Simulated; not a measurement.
**Molecular dynamics of C2H9NO3Si**

input.yaml

```yaml
crystal:
  periodic: [false, false, false]
  atoms:
    - { symbol: Si, position_ang: [-0.067657, -0.052968, -0.00454] }
    - { symbol: "N", position_ang: [0.131395, -0.422928, 1.746742] }
    - { symbol: C, position_ang: [-1.136705, -0.478611, 2.550015] }
    - { symbol: H, position_ang: [-1.912646, -1.022385, 1.970514] }
    - { symbol: H, position_ang: [-0.962334, -1.029712, 3.501162] }
    - { symbol: H, position_ang: [-1.548481, 0.525713, 2.822053] }
    - { symbol: C, position_ang: [1.158219, 0.402456, 2.469304] }
    - { symbol: H, position_ang: [1.458684, -0.102944, 3.414402] }
    - { symbol: H, position_ang: [2.05805, 0.507517, 1.827158] }
    - { symbol: H, position_ang: [0.806418, 1.429273, 2.739465] }
    - { symbol: O, position_ang: [1.516571, -0.112031, -0.666068] }
    - { symbol: H, position_ang: [1.94166, -0.907339, -0.160792] }
    - { symbol: O, position_ang: [-0.622144, 1.480437, -0.541128] }
    - { symbol: H, position_ang: [-1.646406, 1.344902, -0.56977] }
    - { symbol: O, position_ang: [-1.251744, -1.169739, -0.577206] }
    - { symbol: H, position_ang: [-1.015681, -2.040139, -0.072911] }
basis:
  gaussian: { orbitals: STO-3G }
hamiltonian:
  xc: pbe
md:
  timestep: 3.0
  n_steps: 40
  ensemble: nve
  temperature: 300.0
  initial_velocities: maxwell_boltzmann
  seed: 330332
```

Run as:

```bash
$ dft run input.yaml --threads 1 --pin off --max-ram 2048MiB --backend cpu --events-out ev --progress --plain --runs-dir out
```

It starts from a relaxed structure.

Output, in part (warnings, step lines):

```
md step     0: t =     0.00 fs  T =   300.0 K  F+E_penalty+E_count = -17492.69522810 eV  E_kin = 0.542892 eV  conserved = -17492.15233610 eV  (24 SCF iters)
md step     1: t =     3.00 fs  T =   242.6 K  F+E_penalty+E_count = -17492.34548950 eV  E_kin = 0.439037 eV  conserved = -17491.90645256 eV  (27 SCF iters)
md step     2: t =     6.00 fs  T =   114.4 K  F+E_penalty+E_count = -17491.56175131 eV  E_kin = 0.207094 eV  conserved = -17491.35465762 eV  (27 SCF iters)
md step     3: t =     9.00 fs  T =   164.5 K  F+E_penalty+E_count = -17492.11384060 eV  E_kin = 0.297676 eV  conserved = -17491.81616506 eV  (27 SCF iters)
md step     4: t =    12.00 fs  T =   202.4 K  F+E_penalty+E_count = -17491.93074506 eV  E_kin = 0.366266 eV  conserved = -17491.56447925 eV  (27 SCF iters)
md step     5: t =    15.00 fs  T =   216.7 K  F+E_penalty+E_count = -17491.51257631 eV  E_kin = 0.392163 eV  conserved = -17491.12041312 eV  (26 SCF iters)
md step     6: t =    18.00 fs  T =   395.6 K  F+E_penalty+E_count = -17491.76391809 eV  E_kin = 0.715887 eV  conserved = -17491.04803109 eV  (27 SCF iters)
md step     7: t =    21.00 fs  T =  2619.9 K  F+E_penalty+E_count = -17488.68430519 eV  E_kin = 4.741123 eV  conserved = -17483.94318266 eV  (28 SCF iters)
md step     8: t =    24.00 fs  T = 14543.6 K  F+E_penalty+E_count = -17483.76408955 eV  E_kin = 26.318670 eV  conserved = -17457.44541918 eV  (76 SCF iters)
md step     9: t =    27.00 fs  T = 15313.7 K  F+E_penalty+E_count = -17480.09138479 eV  E_kin = 27.712308 eV  conserved = -17452.37907648 eV  (46 SCF iters)
md step    10: t =    30.00 fs  T = 13967.1 K  F+E_penalty+E_count = -17478.10779958 eV  E_kin = 25.275392 eV  conserved = -17452.83240777 eV  (35 SCF iters)
md step    11: t =    33.00 fs  T = 13566.8 K  F+E_penalty+E_count = -17476.27948493 eV  E_kin = 24.550971 eV  conserved = -17451.72851364 eV  (49 SCF iters)
md step    12: t =    36.00 fs  T = 14392.9 K  F+E_penalty+E_count = -17474.75312447 eV  E_kin = 26.046019 eV  conserved = -17448.70710538 eV  (80 SCF iters)
md step    13: t =    39.00 fs  T = 13696.8 K  F+E_penalty+E_count = -17473.46525722 eV  E_kin = 24.786328 eV  conserved = -17448.67892922 eV  (575 SCF iters)
md step    14: t =    42.00 fs  T = 13339.6 K  F+E_penalty+E_count = -17472.85414820 eV  E_kin = 24.139789 eV  conserved = -17448.71435954 eV  (137 SCF iters)
md step    15: t =    45.00 fs  T = 13078.2 K  F+E_penalty+E_count = -17472.43454308 eV  E_kin = 23.666866 eV  conserved = -17448.76767749 eV  (142 SCF iters)
md step    16: t =    48.00 fs  T = 12946.4 K  F+E_penalty+E_count = -17471.51941245 eV  E_kin = 23.428409 eV  conserved = -17448.09100374 eV  (197 SCF iters)
md step    17: t =    51.00 fs  T = 13213.3 K  F+E_penalty+E_count = -17472.76737014 eV  E_kin = 23.911250 eV  conserved = -17448.85612015 eV  (161 SCF iters)
md step    18: t =    54.00 fs  T = 14698.8 K  F+E_penalty+E_count = -17471.11202498 eV  E_kin = 26.599505 eV  conserved = -17444.51251985 eV  (69 SCF iters)
md step    19: t =    57.00 fs  T = 20611.4 K  F+E_penalty+E_count = -17467.11408985 eV  E_kin = 37.299220 eV  conserved = -17429.81487003 eV  (229 SCF iters)
md step    20: t =    60.00 fs  T = 20155.5 K  F+E_penalty+E_count = -17467.15953931 eV  E_kin = 36.474246 eV  conserved = -17430.68529312 eV  (368 SCF iters)
md step    21: t =    63.00 fs  T = 20330.1 K  F+E_penalty+E_count = -17467.39194086 eV  E_kin = 36.790180 eV  conserved = -17430.60176046 eV  (159 SCF iters)
md step    22: t =    66.00 fs  T = 20223.0 K  F+E_penalty+E_count = -17467.45277153 eV  E_kin = 36.596280 eV  conserved = -17430.85649200 eV  (176 SCF iters)
md step    23: t =    69.00 fs  T = 20194.5 K  F+E_penalty+E_count = -17467.20011085 eV  E_kin = 36.544837 eV  conserved = -17430.65527406 eV  (223 SCF iters)
md step    24: t =    72.00 fs  T = 20330.9 K  F+E_penalty+E_count = -17466.90489227 eV  E_kin = 36.791522 eV  conserved = -17430.11337018 eV  (946 SCF iters)
md step    25: t =    75.00 fs  T = 20519.7 K  F+E_penalty+E_count = -17467.60273367 eV  E_kin = 37.133307 eV  conserved = -17430.46942680 eV  (282 SCF iters)
md step    26: t =    78.00 fs  T = 26490.3 K  F+E_penalty+E_count = -17463.66012986 eV  E_kin = 47.937967 eV  conserved = -17415.72216322 eV  (730 SCF iters)
md step    27: t =    81.00 fs  T = 50947.1 K  F+E_penalty+E_count = -17460.78949718 eV  E_kin = 92.195871 eV  conserved = -17368.59362657 eV  (3126 SCF iters)
md step    28: t =    84.00 fs  T = 50534.8 K  F+E_penalty+E_count = -17459.82819584 eV  E_kin = 91.449761 eV  conserved = -17368.37843498 eV  (2134 SCF iters)
md step    29: t =    87.00 fs  T = 50476.2 K  F+E_penalty+E_count = -17460.04924512 eV  E_kin = 91.343777 eV  conserved = -17368.70546781 eV  (254 SCF iters)
md step    30: t =    90.00 fs  T = 50466.6 K  F+E_penalty+E_count = -17459.64035224 eV  E_kin = 91.326401 eV  conserved = -17368.31395130 eV  (264 SCF iters)
md step    31: t =    93.00 fs  T = 50292.3 K  F+E_penalty+E_count = -17457.86252108 eV  E_kin = 91.010992 eV  conserved = -17366.85152891 eV  (305 SCF iters)
md step    32: t =    96.00 fs  T = 50439.5 K  F+E_penalty+E_count = -17458.29463069 eV  E_kin = 91.277339 eV  conserved = -17367.01729201 eV  (351 SCF iters)
md step    33: t =    99.00 fs  T = 50338.6 K  F+E_penalty+E_count = -17459.19190416 eV  E_kin = 91.094693 eV  conserved = -17368.09721142 eV  (250 SCF iters)
md step    34: t =   102.00 fs  T = 50018.9 K  F+E_penalty+E_count = -17459.03249941 eV  E_kin = 90.516203 eV  conserved = -17368.51629632 eV  (232 SCF iters)
md step    35: t =   105.00 fs  T = 50118.2 K  F+E_penalty+E_count = -17459.06397065 eV  E_kin = 90.695880 eV  conserved = -17368.36809018 eV  (157 SCF iters)
md step    36: t =   108.00 fs  T = 50365.8 K  F+E_penalty+E_count = -17459.62052499 eV  E_kin = 91.144022 eV  conserved = -17368.47650252 eV  (159 SCF iters)
md step    37: t =   111.00 fs  T = 50851.7 K  F+E_penalty+E_count = -17460.52142066 eV  E_kin = 92.023355 eV  conserved = -17368.49806519 eV  (145 SCF iters)
md step    38: t =   114.00 fs  T = 52047.6 K  F+E_penalty+E_count = -17462.92439072 eV  E_kin = 94.187460 eV  conserved = -17368.73693112 eV  (143 SCF iters)
md step    39: t =   117.00 fs  T = 74711.1 K  F+E_penalty+E_count = -17452.77303848 eV  E_kin = 135.200245 eV  conserved = -17317.57279378 eV  (988 SCF iters)
Error: SIGTERM received: run cancelled behind 3061 evaluations of the mean field
```

The run was cut off at its time limit. The conserved energy changed by up to 11000 meV per atom, so the integration failed: the time step of 3 fs is too long for the fastest motions that this run met, and the later frames carry no physical meaning.

Parted: Si1–N2 1.80 → 4.27 Å, C3–H4 1.11 → 64.20 Å, C3–H6 1.12 → 12.39 Å, C7–H9 1.11 → 1.68 Å, O11–H12 1.03 → 41.30 Å, O15–H16 1.03 → 32.33 Å. Joined: H9–O11 2.63 → 1.07 Å. It ends as C2H3N + H + H + H + H + H2O3Si. Pairs count as bonded within 1.25 times the sum of covalent radii (0.12 Å more for H–H).

Last frame:

```xyz
16
Properties=species:S:1:pos:R:3
Si -0.193 0.432 -0.736
N 1.482 0.444 3.188
C 0.173 -0.186 3.277
H -47.457 -27.548 -29.947
H 0.259 -0.461 3.872
H -6.824 9.597 6.246
C 2.430 0.718 2.208
H 2.663 -0.322 1.518
H 1.864 1.337 0.750
H 3.415 1.045 2.612
O 1.274 1.540 -0.114
H 9.840 -38.763 -2.993
O -0.957 1.790 0.049
H -1.760 1.944 -0.513
O -0.761 -0.930 -1.568
H -7.496 -15.876 26.299
```

Time of the run: 22 min on 1 thread of Intel(R) Xeon(R) 6975P-C (Granite Rapids) (shared host), peak memory 0.13 GiB.
